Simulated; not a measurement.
Born–Oppenheimer molecular dynamics of BFH₄O₂ (8 atoms, charge 0, multiplicity 1). It starts at the highest image of a converged band. Of that band: Neighbouring images differ by up to 1.8 eV, so the band resolves the path poorly. A vibrational analysis at the climbing image gives 2 clearly imaginary modes (1671i, 200i cm⁻¹): a point of higher order. A lower path may pass nearby, or the ends, which weren't checked, may share the extra mode.

These are results of RKS BHLYP-D4/6-31G*, not measurements.

- ensemble: NVE (velocity Verlet)
- time step: 0.5 fs
- steps asked: 200
- starting velocities drawn for: 100 K
- seed: 4306

Frames 0.5 fs apart, positions in Å, forces in eV/Å.

Velocities at 20 fs (Å/ps):

```
B 0.72 16.13 -10.57
O -1.99 -0.61 3.90
H 2.50 -23.42 3.27
O 2.91 -3.37 -1.47
H -6.19 -18.09 -0.89
F -2.39 -4.02 0.08
H -3.63 -5.61 -31.33
H 30.06 13.19 102.43
```

```xyz
8
Properties=species:S:1:pos:R:3:forces:R:3 time_fs=20 energy_less_start_eV=-0.895 T=1252
B -0.014 0.292 -0.058 -0.10 0.87 -1.01
O 0.134 -0.027 1.575 -0.09 2.25 1.59
H -0.719 -0.292 1.931 -0.18 -0.40 -0.11
O 1.106 -0.206 -0.698 -0.22 -0.11 0.02
H 1.449 -1.008 -0.331 0.03 -0.58 0.00
F -1.293 -0.110 -0.352 0.38 -0.67 0.19
H 0.049 1.458 0.067 -0.09 1.09 -0.34
H 0.173 0.964 1.818 0.27 -2.44 -0.35
8
Properties=species:S:1:pos:R:3:forces:R:3 time_fs=20.5 energy_less_start_eV=-0.889 T=1246
B -0.014 0.300 -0.063 -0.14 0.51 -0.99
O 0.133 -0.027 1.577 -0.02 2.74 1.83
H -0.718 -0.305 1.932 -0.12 -0.32 -0.15
O 1.107 -0.208 -0.699 -0.15 -0.30 0.16
H 1.446 -1.018 -0.331 -0.11 -0.32 -0.11
F -1.294 -0.113 -0.352 0.47 -0.63 0.21
H 0.047 1.457 0.051 -0.07 1.30 -0.26
H 0.188 0.968 1.869 0.13 -2.98 -0.69
8
Properties=species:S:1:pos:R:3:forces:R:3 time_fs=21 energy_less_start_eV=-0.886 T=1243
B -0.014 0.308 -0.069 -0.18 0.19 -0.98
O 0.132 -0.026 1.579 0.02 2.99 2.03
H -0.718 -0.318 1.933 -0.03 -0.23 -0.19
O 1.109 -0.209 -0.700 -0.08 -0.50 0.32
H 1.443 -1.028 -0.332 -0.25 -0.04 -0.22
F -1.295 -0.115 -0.352 0.57 -0.58 0.24
H 0.045 1.459 0.034 -0.05 1.45 -0.20
H 0.204 0.965 1.918 0.01 -3.29 -1.00
8
Properties=species:S:1:pos:R:3:forces:R:3 time_fs=21.5 energy_less_start_eV=-0.899 T=1260
B -0.013 0.316 -0.075 -0.21 -0.06 -0.97
O 0.131 -0.026 1.582 0.02 3.03 2.19
H -0.717 -0.331 1.934 0.07 -0.13 -0.24
O 1.110 -0.211 -0.700 -0.04 -0.66 0.46
H 1.439 -1.039 -0.333 -0.37 0.22 -0.32
F -1.296 -0.117 -0.351 0.67 -0.53 0.27
H 0.043 1.464 0.017 -0.03 1.51 -0.14
H 0.220 0.953 1.965 -0.11 -3.37 -1.25
8
Properties=species:S:1:pos:R:3:forces:R:3 time_fs=22 energy_less_start_eV=-0.935 T=1306
B -0.013 0.325 -0.081 -0.23 -0.23 -0.96
O 0.130 -0.025 1.585 0.01 2.88 2.28
H -0.716 -0.345 1.934 0.17 -0.04 -0.28
O 1.111 -0.213 -0.701 -0.03 -0.77 0.57
H 1.434 -1.049 -0.335 -0.46 0.42 -0.39
F -1.297 -0.119 -0.351 0.77 -0.46 0.30
H 0.040 1.472 0.000 -0.02 1.46 -0.10
H 0.235 0.934 2.009 -0.21 -3.27 -1.43
8
Properties=species:S:1:pos:R:3:forces:R:3 time_fs=22.5 energy_less_start_eV=-0.992 T=1380
B -0.013 0.333 -0.087 -0.24 -0.30 -0.96
O 0.129 -0.023 1.588 -0.03 2.54 2.28
H -0.715 -0.359 1.934 0.27 0.05 -0.31
O 1.113 -0.215 -0.701 -0.06 -0.79 0.66
H 1.428 -1.058 -0.338 -0.53 0.55 -0.42
F -1.298 -0.121 -0.351 0.88 -0.39 0.33
H 0.038 1.485 -0.018 -0.01 1.31 -0.06
H 0.250 0.907 2.049 -0.27 -2.97 -1.51
8
Properties=species:S:1:pos:R:3:forces:R:3 time_fs=23 energy_less_start_eV=-1.065 T=1472
B -0.013 0.341 -0.094 -0.25 -0.29 -0.97
O 0.128 -0.021 1.591 -0.09 2.03 2.15
H -0.713 -0.373 1.932 0.33 0.12 -0.33
O 1.114 -0.217 -0.702 -0.14 -0.73 0.72
H 1.421 -1.065 -0.342 -0.55 0.60 -0.42
F -1.299 -0.124 -0.351 0.98 -0.32 0.36
H 0.035 1.500 -0.036 -0.01 1.08 -0.03
H 0.264 0.872 2.086 -0.29 -2.49 -1.47
8
Properties=species:S:1:pos:R:3:forces:R:3 time_fs=23.5 energy_less_start_eV=-1.139 T=1567
B -0.013 0.349 -0.100 -0.24 -0.21 -0.99
O 0.127 -0.019 1.595 -0.18 1.33 1.86
H -0.710 -0.386 1.930 0.37 0.17 -0.34
O 1.115 -0.220 -0.702 -0.25 -0.57 0.73
H 1.413 -1.072 -0.347 -0.54 0.56 -0.39
F -1.299 -0.126 -0.351 1.10 -0.24 0.39
H 0.033 1.518 -0.054 -0.01 0.77 -0.01
H 0.278 0.832 2.119 -0.25 -1.81 -1.27
8
Properties=species:S:1:pos:R:3:forces:R:3 time_fs=24 energy_less_start_eV=-1.198 T=1641
B -0.013 0.357 -0.107 -0.23 -0.10 -1.02
O 0.126 -0.016 1.600 -0.31 0.49 1.39
H -0.707 -0.399 1.927 0.37 0.20 -0.34
O 1.117 -0.222 -0.702 -0.39 -0.33 0.72
H 1.403 -1.077 -0.353 -0.50 0.44 -0.32
F -1.300 -0.129 -0.350 1.21 -0.16 0.42
H 0.031 1.538 -0.072 -0.01 0.42 0.02
H 0.291 0.787 2.149 -0.14 -0.96 -0.87
8
Properties=species:S:1:pos:R:3:forces:R:3 time_fs=24.5 energy_less_start_eV=-1.226 T=1677
B -0.013 0.365 -0.114 -0.22 0.03 -1.07
O 0.125 -0.014 1.604 -0.48 -0.45 0.72
H -0.702 -0.412 1.924 0.34 0.20 -0.32
O 1.118 -0.224 -0.702 -0.56 -0.01 0.68
H 1.392 -1.081 -0.359 -0.44 0.24 -0.22
F -1.300 -0.131 -0.350 1.32 -0.08 0.45
H 0.028 1.558 -0.090 -0.01 0.07 0.04
H 0.304 0.741 2.177 0.04 0.00 -0.29
8
Properties=species:S:1:pos:R:3:forces:R:3 time_fs=25 energy_less_start_eV=-1.218 T=1668
B -0.013 0.373 -0.122 -0.20 0.15 -1.12
O 0.123 -0.011 1.609 -0.66 -1.34 -0.07
H -0.697 -0.424 1.919 0.26 0.18 -0.28
O 1.119 -0.227 -0.702 -0.74 0.36 0.62
H 1.380 -1.084 -0.366 -0.37 0.00 -0.11
F -1.300 -0.134 -0.350 1.42 0.00 0.48
H 0.026 1.579 -0.108 -0.01 -0.28 0.06
H 0.316 0.694 2.205 0.29 0.93 0.41
8
Properties=species:S:1:pos:R:3:forces:R:3 time_fs=25.5 energy_less_start_eV=-1.186 T=1629
B -0.013 0.382 -0.129 -0.18 0.24 -1.17
O 0.122 -0.009 1.613 -0.82 -1.98 -0.82
H -0.691 -0.436 1.914 0.15 0.14 -0.24
O 1.120 -0.229 -0.702 -0.90 0.74 0.56
H 1.367 -1.087 -0.374 -0.30 -0.26 0.00
F -1.300 -0.136 -0.349 1.52 0.08 0.51
H 0.024 1.599 -0.126 0.00 -0.59 0.08
H 0.330 0.649 2.233 0.54 1.63 1.08
```

Of the whole run (100 fs, mean temperature of the second half 1521 K): The conserved energy stayed within 0.36 meV per atom of its start (net change 0.034 meV per atom), so the integration is sound. The kinetic energy rose, since the run started high on the potential surface and went downhill. It ends in pieces (BFH2O + H2O), so much of that is their flight and rotation, not heat. A run of 0.1 ps of so small a system gives no equilibrium averages. The orbitals stay closed-shell, which can raise the energy where a bond breaks towards radicals; this wasn't checked here.

Time of the run: 6 min on 1 thread of Arm Neoverse V2, with other jobs on the host, peak memory 0.12 GiB.
